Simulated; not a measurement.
These are the eigenvalues of the occupied orbitals of an atom or ion with whole-number occupations (Ry). Calculated with a radial shooting solver on a logarithmic mesh with Libxc functionals: scalar-relativistic Kohn-Sham, LDA (Slater exchange, Perdew-Wang correlation), spin-polarised, spherical densities, finite nucleus; Fermi nuclear charge, rms radius of each element as measured or else 0.836 A^(1/3) + 0.57 fm.

orbital  eigenvalue
1s up     -11704.68
1s down   -11704.19
2s up     -2807.446
2s down   -2807.025
2p up     -2372.074
2p down   -2371.553
3s up     -1134.012
3s down   -1132.416
3p up     -1009.360

Which element is it, and in what charge state? The configuration may be excited. Open shells, if any, are filled with parallel spins first.

Answer. Z = 102, nobelium, charge +89: No89+ in [Ne] 3s2 3p1. The list shows which subshells hold electrons but not how many an open one holds; the 1s level, -5852.3 hartree, gives Z - s = 108.2 by -(Z - s)^2/2, which with screening and relativity narrows Z to a few neighbours, and the depths of the outer levels then fix element, charge and occupations together.

Timing: the calculation behind this needed 0.16 s of wall time on one thread (processor not recorded).
